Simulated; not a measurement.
Species: Sg I. Configuration: [Rn] 5f14 6d4 7s2. Calculated with a radial shooting solver on a logarithmic mesh with Libxc functionals: scalar-relativistic Kohn-Sham, LDA (Slater exchange, Perdew-Wang correlation), spin-polarised, spherical densities, point nucleus; open shells are filled with parallel spins first (spin-orbit coupling, left out, can overturn this in heavy ions); hard spherical wall at 7 bohr.

Unscreened Slater integrals over Kohn-Sham orbitals (cm^-1). They are taken over the spin-up orbitals. Empty in this configuration: 7p.

| integral | value |
|---|---|
| F0(6d,6d) | 87121 |
| F2(6d,6d) | 44807 |
| F4(6d,6d) | 29309 |
| F0(6d,7s) | 75205 |
| G2(6d,7s) | 30172 |
| F0(6d,5f) | 111850 |
| F2(6d,5f) | 30273 |
| F4(6d,5f) | 14681 |
| G1(6d,5f) | 12185 |
| G3(6d,5f) | 9955.8 |
| G5(6d,5f) | 7738.8 |
| F0(6d,6p) | 104800 |
| F2(6d,6p) | 47279 |
| G1(6d,6p) | 50445 |
| G3(6d,6p) | 31381 |
| F0(6d,7p) | 60895 |
| F2(6d,7p) | 24307 |
| G1(6d,7p) | 16692 |
| G3(6d,7p) | 12161 |
| F0(7s,7s) | 68669 |
| F0(7s,5f) | 87482 |
| G3(7s,5f) | 3767.5 |
| F0(7s,6p) | 83852 |
| G1(7s,6p) | 9293.3 |
| F0(7s,7p) | 58117 |
| G1(7s,7p) | 31999 |
| F0(5f,5f) | 229770 |
| F2(5f,5f) | 115370 |
| F4(5f,5f) | 76094 |
| F6(5f,5f) | 56204 |
| F0(5f,6p) | 167340 |
| F2(5f,6p) | 68924 |
| G2(5f,6p) | 38116 |
| G4(5f,6p) | 29185 |
| F0(5f,7p) | 66667 |
| F2(5f,7p) | 8966.2 |
| G2(5f,7p) | 2174.1 |
| G4(5f,7p) | 1930.8 |
| F0(6p,6p) | 143530 |
| F2(6p,6p) | 78391 |
| F0(6p,7p) | 64756 |
| F2(6p,7p) | 14766 |
| G0(6p,7p) | 2468.4 |
| G2(6p,7p) | 3387.8 |
| F0(7p,7p) | 52592 |
| F2(7p,7p) | 30285 |

Derived for the open shells (J is the average intra-shell exchange parameter used in DFT+U). 6d: Racah B = F2/49 - 5 F4/441 = 582.1 cm^-1, C = 35 F4/441 = 2326 cm^-1, C/B = 4.00, F4/F2 = 0.654, J = (F2 + F4)/14 = 5294 cm^-1.

Time and hardware: the calculation behind this took 0.39 s of wall time on one thread (processor not recorded).
